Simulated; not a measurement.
Exchange energies: the exact (Fock) value of the Kohn-Sham orbitals and density-functional approximations, as 100 (|E| - |E exact|)/|E exact|, negative where the magnitude is too small. Species: Hs+ [Rn] 5f14 6d5 7s2; Pa87+ [He] 2s2; K [Ar] 4s1; O4+ [He] 2s2. All-electron calculation, non-relativistic Kohn-Sham, LDA (Slater exchange, Perdew-Wang correlation), spin-polarised, spherical densities, point nucleus. Program: a radial shooting solver on a logarithmic mesh with Libxc functionals. Every spin shell is full or empty, so the densities are truly spherical. Functionals are evaluated on that one density, not self-consistently.

functional            Hs+     Pa87+         K       O4+
exact (hartree)  -560.999  -73.9198  -32.5944  -5.91928
LDA                 -3.32    -12.35     -7.46    -12.68
PBE                 -0.33     -0.88     -0.51     -0.92
PBEsol              -1.59     -5.08     -3.30     -5.21
revPBE              -0.27     +0.26     -0.16     +0.27
RPBE                -0.24     +0.57     -0.03     +0.60
PW91                +0.03     -0.56     -0.08     -0.60
PW86                -0.49     +0.76     +0.44     +0.76
OPTX                +2.24     0.00     +0.12     -0.01
AM05                -3.17     -9.78     -6.61    -10.02
B86b                -0.03     -0.03     +0.09     -0.07
EV93                -0.59     +4.31     +0.91     +4.53
APBE                +0.18     +0.65     +0.58     +0.64
revTPSS             -0.88     +0.35     -0.53     +0.31
r2SCAN              -0.25     -0.58     +0.01     -0.45
MVS                 +0.01     -0.83     -0.19     -0.63

Cost: 4 timed runs behind this needed 0.05 to 0.34 s of wall time each, on one thread (processor not recorded).
